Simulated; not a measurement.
The thorium ion Th27+, 63 electrons, occupied as [Kr] 4d10 4f14 5s2 5p1 (the NIST ground configuration).

Calculated with a radial shooting solver on a logarithmic mesh with Libxc functionals: non-relativistic Kohn-Sham, LB94 model potential, spin-polarised, spherical densities, point nucleus; open shells are filled with parallel spins first (spin-orbit coupling, left out, can overturn this in heavy ions); relativity is left out, which matters for an element this heavy.

Energy parts (eV):
part                   energy
kinetic             655561.07
electron-nucleus  -1508955.84
Hartree             209332.90
(The LB94 potential has no energy functional, so no total or exchange-correlation energy is given.)

Orbitals (lengths in bohr, moments of r in powers of bohr; r(max) is where P^2 peaks; r(90%) holds 90 % of the orbital's charge):
orbital	occ.	eigenvalue (eV)	r(max)	r(90%)	<r^4>
1s up	1	-96920.87	0.01116	0.0298	3.569e-07
1s down	1	-96920.86	0.01116	0.0298	3.569e-07
2s up	1	-17336.70	0.06036	0.108	0.00005594
2s down	1	-17336.54	0.06036	0.108	0.00005594
2p up	3	-16793.61	0.04671	0.0955	0.00003467
2p down	3	-16793.34	0.04671	0.0955	0.00003467
3s up	1	-4861.771	0.1633	0.255	0.001801
3s down	1	-4861.587	0.1633	0.255	0.001801
3p up	3	-4595.414	0.1530	0.247	0.001564
3p down	3	-4595.205	0.1530	0.247	0.001564
3d up	5	-4097.007	0.1192	0.222	0.001001
3d down	5	-4096.838	0.1192	0.222	0.001001
4s up	1	-1715.059	0.3565	0.531	0.03459
4s down	1	-1715.017	0.3566	0.531	0.03465
4p up	3	-1592.481	0.3532	0.535	0.03546
4p down	3	-1592.459	0.3533	0.536	0.03552
4d down	5	-1364.321	0.3405	0.542	0.03653
4d up	5	-1364.295	0.3404	0.542	0.03645
4f down	7	-1049.660	0.2878	0.542	0.03551
4f up	7	-1049.627	0.2878	0.541	0.03542
5s down	1	-838.8526	0.6996	0.981	0.4133
5s up	1	-838.7692	0.7005	0.983	0.4163
5p up	1	-786.3752	0.7145	1.01	0.4602
5p down	0	-786.3384	0.7134	1.01	0.4567

The highest occupied level is 5p up at -786.38 eV. The electron density at the nucleus is 5.262e+05 e/bohr^3. For comparison, the ionisation energy in NIST's Atomic Spectra Database is 870 eV (theoretical). In exact Kohn-Sham theory the highest level is minus the ionisation energy, but local and semilocal functionals leave it too shallow, through self-interaction and a potential that decays too fast; potentials with the right tail come closer. Summed over all electrons, <r^2> = 7.062 bohr^2, which gives a Langevin (diamagnetic) susceptibility term of -5.59 x 10^-6 cm^3/mol. The spin density at the nucleus is -1.667 e/bohr^3 (1s -0.678, 2s 0.664, 3s 0.468, 4s 1.624, 5s -3.745). The density falls to 0.001 e/bohr^3 at r = 1.51 bohr.

The calculation behind this needed 0.21 s of wall time on one thread (processor not recorded).
